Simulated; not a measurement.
Reaction (formal exchange of groups at a B–Ge bond): `C[B](C)[GeH3]` + `CSC=O` → `CB(C)C=O` + `C[S][GeH3]`

Isolated molecules relaxed with PBE0-D4/def2-TZVP; ΔE leaves out vibrations. CCSD(T)/CBS adds triple-zeta CCSD(T) − MP2 to the extrapolated MP2 energy (def2 sets, frozen cores). For Ge outer-core shells are correlated without core-valence functions, which leaves a few kJ/mol of doubt a bond. Scalar relativity is left out up to krypton. Each species was taken in one conformer, which may not be the lowest.

| species | CCSD(T)/CBS(def2) energy (Eh) |
| --- | --- |
| `C[B](C)[GeH3]` | -2182.42384 |
| `CSC=O` | -551.44948 |
| `CB(C)C=O` | -218.32562 |
| `C[S][GeH3]` | -2515.55711 |

Problem. Work out ΔE.

Solution. ΔE = (-218.32562) + (-2515.55711) − (-2182.42384) − (-551.44948) = -0.00941 Eh = -0.26 eV.

Largest T1 diagnostic among the species: 0.016.

From r2SCAN to r2SCAN0 (25 % exact exchange), in def2-TZVPP and without D4, ΔE moves by −0.08 eV. In def2-TZVPP, CCSD(T) changes the Hartree–Fock value by +0.27 eV (the triples alone add +0.06 eV) and MP2 changes it by +0.28 eV.

Wall times of runs on species here (8 to 13 atoms): PBE0-D4/def2-TZVPP single point (4 runs), 2 to 8 s each; PBE0-D4/def2-TZVP vibrational analysis (4 runs), 69 s to 4.7 min each. They ran on 2 to 4 threads of Arm Neoverse V1 or Intel Xeon at 2.5 GHz (where recorded). Some hosts were shared, so the times are rough. The program was a development build.
